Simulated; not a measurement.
`NB(O)O[SiH3]`. Charge 0, multiplicity 1.

```xyz
11

N     1.744   -0.128   -1.132
B     0.445   -0.179   -0.585
O    -0.632   -0.759   -1.215
O     0.226    0.378    0.649
Si   -1.157    0.474    1.536
H     2.496    0.308   -0.631
H     2.005   -0.505   -2.023
H    -0.442   -1.137   -2.074
H    -0.804    1.187    2.789
H    -2.207    1.238    0.816
H    -1.675   -0.878    1.871
```

Q: What are the harmonic wavenumbers in cm⁻¹ at PBE0-D4/def2-TZVP (finite differences of forces, unscaled)? (An estimate is asked.)

A: The calculation gave: 76, 100, 113, 309, 352, 402, 477, 533, 653, 693, 729, 760, 884, 954, 957, 963, 992, 1061, 1412, 1441, 1633, 2229, 2229, 2239, 3653, 3754, 3925.

Q: Is this a minimum?

A: Yes, all 27 modes are real.

Q: Give the ideal-gas thermochemistry at 298.15 K and 1 bar (rigid rotor, harmonic oscillator; point group Cs, symmetry number 1).

A: Zero-point energy 200.5 kJ/mol; H(298) − E = 222.1 kJ/mol; entropy 348.4 J/(mol·K), of which translation 165.1, rotation 110.9, vibration 72.4; G(298) − E = 118.3 kJ/mol. Modes under 100 cm⁻¹ are hindered rotations or soft bends, so the harmonic entropy is rough.

Wall times of runs on this molecule (11 atoms): PBE0-D4/def2-TZVP relaxation, 33 s; PBE0-D4/def2-TZVP vibrational analysis, 2.7 min. They ran on 4 threads of Intel Xeon Platinum 8375C. The hosts were shared, so the times are rough. The program was a development build.
